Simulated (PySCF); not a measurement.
# Structure and largest two-photon cross section among the few lowest singlets (linear parallel light, single beam, Lorentzian half width 0.1 eV, states within 0.08 eV summed)

Level of theory: TDDFT CAM-B3LYP/def2-TZVPD excited states, vertical, gas phase in PySCF. Geometry: PBE0-D3(BJ)/def2-SVP.

Each molecule in one low-energy conformer.

The calculation is non-relativistic, which matters for the atoms heavier than Zn.

Problem. How does the largest two-photon cross section among the few lowest singlets (linear parallel light, single beam, Lorentzian half width 0.1 eV, states within 0.08 eV summed) change along this series?
- Fc1cccnc1 (H on C replaced by F)
- Brc1cccnc1 (H on C replaced by Br)
- Cc1cccnc1 (H on C replaced by CH3)
- Clc1cccnc1 (H on C replaced by Cl)

Solution. 
```csv
molecule,S1 (eV),f(S1),largest σ (GM),at photon λ (nm)
Fc1cccnc1,5.03,0.004,0.6,356
Brc1cccnc1,5.01,0.005,1.2,418
Cc1cccnc1,5.01,0.005,0.8,353
Clc1cccnc1,5.02,0.005,0.7,412
```
The largest two-photon cross section among the few lowest singlets (linear parallel light, single beam, Lorentzian half width 0.1 eV, states within 0.08 eV summed) is lowest for Fc1cccnc1 and highest for Brc1cccnc1.

Cost: 4 timed runs behind this (inputs of 11 to 14 atoms) took 87 s to 1.8 min of wall time each, on one thread of Arm Neoverse V1 or Intel Xeon Platinum 8259CL. The hosts were shared, so the times are rough.
